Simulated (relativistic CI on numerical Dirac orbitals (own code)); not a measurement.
Line list: Forbidden lines, Cf⁴³⁺

Calculated at this level of theory: Dirac-Coulomb-Breit CI, separate exchange-only KLI orbitals for each configuration, model QED, unscaled Slater integrals (own radial code, finite nucleus).

Configuration list (outside the closed core [Ar] 3d10): 4s2 4p6 4d10 4f9, 4s2 4p6 4d9 4f10, 4s2 4p6 4d10 4f8 5s, 4s2 4p6 4d8 4f11, 4s2 4p5 4d10 4f10, 4s2 4p6 4d10 4f7 5s2, 4s2 4p6 4d10 4f8 5p, 4s2 4p6 4d10 4f8 5d, 4s 4p6 4d10 4f10, 4p6 4d10 4f11, 4s 4p5 4d10 4f11, 4p6 4d10 4f9 5s2. Levels of other configurations are missing.

| λ vac (Å) | Lower | Upper | Type | A (s⁻¹) | log gf |
| --- | --- | --- | --- | --- | --- |
| 494.33 | 4s2 4p6 4d10 4f9 4G°_11/2 [3] | 4s2 4p6 4d10 4f9 2I°_13/2 [29] | M1 | 1.20e+04 | -5.21 |
| 507.64 | 4s2 4p6 4d10 4f9 4I°_15/2 [1] | 4s2 4p6 4d10 4f9 4H°_13/2 [17] | M1 | 2.12e+04 | -4.94 |
| 584.60 | 4s2 4p6 4d10 4f9 4I°_15/2 [1] | 4s2 4p6 4d10 4f9 4K°_17/2 [12] | M1 | 1.48e+04 | -4.87 |
| 586.64 | 4s2 4p6 4d10 4f9 4F°_9/2 [2] | 4s2 4p6 4d10 4f9 2H°_9/2 [20] | M1 | 4.30e+04 | -4.65 |
| 599.60 | 4s2 4p6 4d10 4f9 2F°_7/2 [6] | 4s2 4p6 4d10 4f9 2G°_7/2 [32] | M1 | 2.52e+04 | -4.96 |
| 630.02 | 4s2 4p6 4d10 4f9 6H°_13/2 [7] | 4s2 4p6 4d10 4f9 4H°_11/2 [35] | M1 | 2.71e+04 | -4.71 |
| 637.84 | 4s2 4p6 4d10 4f9 4G°_11/2 [3] | 4s2 4p6 4d10 4f9 2I°_11/2 [18] | M1 | 4.60e+04 | -4.47 |
| 664.74 | 4s2 4p6 4d10 4f9 2P°_3/2 [4] | 4s2 4p6 4d10 4f9 4P°_3/2 [21] | M1 | 3.56e+04 | -5.02 |
| 690.46 | 4s2 4p6 4d10 4f9 6H°_13/2 [7] | 4s2 4p6 4d10 4f9 6H°_11/2 [31] | M1 | 9.73e+04 | -4.08 |
| 711.45 | 4s2 4p6 4d10 4f9 4I°_15/2 [1] | 4s2 4p6 4d10 4f9 6H°_15/2 [8] | M1 | 6.49e+04 | -4.10 |
| 739.99 | 4s2 4p6 4d10 4f9 6F°_11/2 [9] | 4s2 4p6 4d10 4f9 6F°_9/2 [34] | M1 | 8.25e+04 | -4.17 |
| 773.11 | 4s2 4p6 4d10 4f9 4F°_7/2 [10] | 4s2 4p6 4d10 4f9 6F°_9/2 [34] | M1 | 2.12e+04 | -4.72 |
| 796.15 | 4s2 4p6 4d10 4f9 4I°_15/2 [1] | 4s2 4p6 4d10 4f9 6H°_13/2 [7] | M1 | 6.86e+04 | -4.04 |
| 803.44 | 4s2 4p6 4d10 4f9 4F°_9/2 [2] | 4s2 4p6 4d10 4f9 6F°_9/2 [11] | M1 | 1.40e+04 | -4.87 |
| 820.25 | 4s2 4p6 4d10 4f9 4F°_9/2 [2] | 4s2 4p6 4d10 4f9 4F°_7/2 [10] | M1 | 6.90e+04 | -4.25 |
| 857.28 | 4s2 4p6 4d10 4f9 2P°_3/2 [4] | 4s2 4p6 4d10 4f9 4D°_5/2 [14] | M1 | 3.26e+04 | -4.67 |
| 861.14 | 4s2 4p6 4d10 4f9 4F°_9/2 [2] | 4s2 4p6 4d10 4f9 6F°_11/2 [9] | M1 | 1.97e+04 | -4.58 |
| 888.73 | 4s2 4p6 4d10 4f9 4G°_11/2 [3] | 4s2 4p6 4d10 4f9 6F°_9/2 [11] | M1 | 4.85e+04 | -4.24 |
| 903.50 | 4s2 4p6 4d10 4f9 6H°_13/2 [7] | 4s2 4p6 4d10 4f9 2H°_11/2 [28] | M1 | 1.52e+04 | -4.65 |
| 978.21 | 4s2 4p6 4d10 4f9 2D°_5/2 [5] | 4s2 4p6 4d10 4f9 4G°_5/2 [19] | M1 | 3.65e+04 | -4.50 |

Terms are leading LS components. Brackets give the number of a level in order of energy, since labels repeat. The list gives strong lines, with weight on those to low levels, among the lowest 400 of 9660 levels, so that lines to higher ones, which can be the strongest, are missing. Levels whose partners in the same complex of configurations lie outside the list can be far off, and so can their lines. Rates are taken at the computed energies, electric ones in the length gauge.

At this charge energies of transitions that change n are usually good to better than 1 %, and those within a shell (Δn = 0) to a few per cent.

LS names give the leading component of a level, which can be under half, so a name can repeat, a term be missing and a line seem to break the LS rules.

Cost: the calculation behind this took 9.6 s of wall time on one thread (processor not recorded).
